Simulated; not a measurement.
Values are calculated unless marked as measured or tabulated.
Fe III, 24 electrons, occupied as [Ne] 3s2 3p4 3d6 4f2 (not the ground configuration).

Code: a radial shooting solver on a logarithmic mesh with Libxc functionals. Model: Dirac Kohn-Sham, PBEsol, spin-unpolarised, spherical densities, point nucleus; open shells are shared between the two j in proportion to 2j + 1.

Energy parts (hartree):
part                       energy
total                 -1264.01492
kinetic                1281.53248
electron-nucleus      -2987.71093
Hartree                 494.76096
exchange-correlation    -52.59742

Orbitals (lengths in bohr, moments of r in powers of bohr; r(max) is where P^2 peaks):
1s1/2: occ. 2; eigenvalue (hartree) -259.0112; r(max) 0.03829; <r^2> 0.004600
2s1/2: occ. 2; eigenvalue (hartree) -31.99325; r(max) 0.2224; <r^2> 0.08403
2p1/2: occ. 2; eigenvalue (hartree) -27.88472; r(max) 0.1779; <r^2> 0.06691
2p3/2: occ. 4; eigenvalue (hartree) -27.42459; r(max) 0.1804; <r^2> 0.06853
3s1/2: occ. 2; eigenvalue (hartree) -5.18208; r(max) 0.6953; <r^2> 0.7247
3p1/2: occ. 1.33333; eigenvalue (hartree) -3.95993; r(max) 0.6992; <r^2> 0.7897
3p3/2: occ. 2.66667; eigenvalue (hartree) -3.89918; r(max) 0.7061; <r^2> 0.8050
3d3/2: occ. 2.4; eigenvalue (hartree) -1.91332; r(max) 0.6730; <r^2> 1.029
3d5/2: occ. 3.6; eigenvalue (hartree) -1.90589; r(max) 0.6750; <r^2> 1.036
4s1/2: occ. 0; eigenvalue (hartree) -1.17489; r(max) 1.905; <r^2> 5.168
4p1/2: occ. 0; eigenvalue (hartree) -0.89178; r(max) 2.135; <r^2> 6.743
4p3/2: occ. 0; eigenvalue (hartree) -0.88384; r(max) 2.153; <r^2> 6.848
4f5/2: occ. 0.857143; eigenvalue (hartree) -0.27126; r(max) 4.288; <r^2> 26.07
4f7/2: occ. 1.14286; eigenvalue (hartree) -0.27125; r(max) 4.288; <r^2> 26.07

The highest occupied level is 4f7/2 at -7.381 eV. The configuration is held as typed, so some empty levels lie below it. Summed over all electrons, <r^2> = 63.58 bohr^2, which gives a Langevin (diamagnetic) susceptibility term of -50.4 x 10^-6 cm^3/mol. The density falls to 0.001 e/bohr^3 at r = 5.52 bohr.

Run time: the calculation behind this took 0.12 s (wall time) on one thread (processor not recorded).
